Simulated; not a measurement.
Molecule: 2,2-difluorooxete, C3H2F2O, charge 0, multiplicity 1. SMILES: FC1(F)C=CO1

Atoms: F1, C2, F3, C4, C5, O6, H7, H8. Bonds: F1-C2, C2-F3, C2-C4, C2-O6, C4-C5, C4-H7, C5-O6, C5-H8.

Bond lengths (Å) and angles (degrees) optimised at HF/STO-3G with the program; HF/3-21G with the program; PBE/6-31G* with the program; MP2/6-31G* with the program, each started from the B3LYP-D3(BJ)/def2-TZVP structure of the last column. A row stands for all coordinates that are equal there; 10 of 18 kinds are shown. 6-31G* holds six Cartesian d functions. No wavenumbers were computed at HF/STO-3G, PBE/6-31G*, MP2/6-31G*, so these may be saddle points.

```json
[
 {"coordinate": "F1-C2", "HF/STO-3G": "1.363", "HF/3-21G": "1.343", "PBE/6-31G*": "1.348", "MP2/6-31G*": "1.345", "B3LYP-D3(BJ)/def2-TZVP": "1.337"},
 {"coordinate": "C2-C4", "HF/STO-3G": "1.547", "HF/3-21G": "1.526", "PBE/6-31G*": "1.515", "MP2/6-31G*": "1.506", "B3LYP-D3(BJ)/def2-TZVP": "1.512"},
 {"coordinate": "C2-O6", "HF/STO-3G": "1.480", "HF/3-21G": "1.452", "PBE/6-31G*": "1.478", "MP2/6-31G*": "1.452", "B3LYP-D3(BJ)/def2-TZVP": "1.453"},
 {"coordinate": "C4-C5", "HF/STO-3G": "1.316", "HF/3-21G": "1.317", "PBE/6-31G*": "1.345", "MP2/6-31G*": "1.339", "B3LYP-D3(BJ)/def2-TZVP": "1.328"},
 {"coordinate": "C4-H7", "HF/STO-3G": "1.076", "HF/3-21G": "1.059", "PBE/6-31G*": "1.085", "MP2/6-31G*": "1.078", "B3LYP-D3(BJ)/def2-TZVP": "1.073"},
 {"coordinate": "C5-O6", "HF/STO-3G": "1.425", "HF/3-21G": "1.445", "PBE/6-31G*": "1.404", "MP2/6-31G*": "1.410", "B3LYP-D3(BJ)/def2-TZVP": "1.401"},
 {"coordinate": "C5-H8", "HF/STO-3G": "1.086", "HF/3-21G": "1.061", "PBE/6-31G*": "1.092", "MP2/6-31G*": "1.082", "B3LYP-D3(BJ)/def2-TZVP": "1.078"},
 {"coordinate": "F1-C2-F3", "HF/STO-3G": "108.1", "HF/3-21G": "107.4", "PBE/6-31G*": "107.7", "MP2/6-31G*": "107.4", "B3LYP-D3(BJ)/def2-TZVP": "107.3"},
 {"coordinate": "F1-C2-C4", "HF/STO-3G": "118.4", "HF/3-21G": "118.2", "PBE/6-31G*": "118.5", "MP2/6-31G*": "118.1", "B3LYP-D3(BJ)/def2-TZVP": "118.5"},
 {"coordinate": "F1-C2-O6", "HF/STO-3G": "111.7", "HF/3-21G": "111.9", "PBE/6-31G*": "110.4", "MP2/6-31G*": "110.9", "B3LYP-D3(BJ)/def2-TZVP": "110.9"}
]
```

Mean signed difference of all 8 bond lengths from B3LYP-D3(BJ)/def2-TZVP: HF/STO-3G 0.017 Å, HF/3-21G 0.003 Å, PBE/6-31G* 0.012 Å, MP2/6-31G* 0.004 Å.
